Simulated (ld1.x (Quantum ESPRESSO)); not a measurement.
**Cm: ultrasoft pseudisation with PBE, scalar-relativistic reference atom.**

curium, ultrasoft, made with ld1.x (Quantum ESPRESSO) 7.5 (PBE, scalar-relativistic). Core [Xe] 4f14 5d10 5f7, reference 6s2 6p6 6d1 7s2 7p0. Waves: 6s (bound): rcut 1.70, rcutus 1.85 bohr; 7s (bound): rcut 1.70, rcutus 1.85 bohr; 6p (bound): rcut 2.20, rcutus 2.75 bohr; 7p (bound, empty): rcut 2.20, rcutus 2.75 bohr; 6d (bound): rcut 2.45, rcutus 2.95 bohr; 6d channel at 0.15 Ry: rcut 2.45, rcutus 2.95 bohr. Local part: all-electron potential smoothed inside 2.95 bohr (lloc = -1). Core correction: none. Augmentation charge: built from norm-conserving waves at rcut, not smoothed further.

Poles of the logarithmic derivatives, all-electron (AE) and pseudo (PS). s: poles at -4.1, 1.5 (AE) and -3.7, 2.2 (PS) Ry. p: poles at -1.8, 3.1 (AE) and -1.5 (PS) Ry. d: poles at 0.6 (AE) and 0.6 (PS) Ry. Test radius 3.21 bohr.

- Configuration tests: test run stopped at test 3 of 7 (negative rho), 1 before it not solved; not counted: 6s2 6p6 6d1 7s0 7p0 (pseudo-atom not self-consistent, printed error +6.0 eV)
- Lowest eigenvalue of the overlap operator: 0.12 (p channel)

A Bessel basis up to 400 Ry misses an occupied level by 0.55 Ry, so cutoffs and ghosts were not judged. The potential misses its own reference levels by up to 5.3 eV, so it is not fit for use.

Cost: the run behind this took 2.5 s of wall time on one thread (processor not recorded).
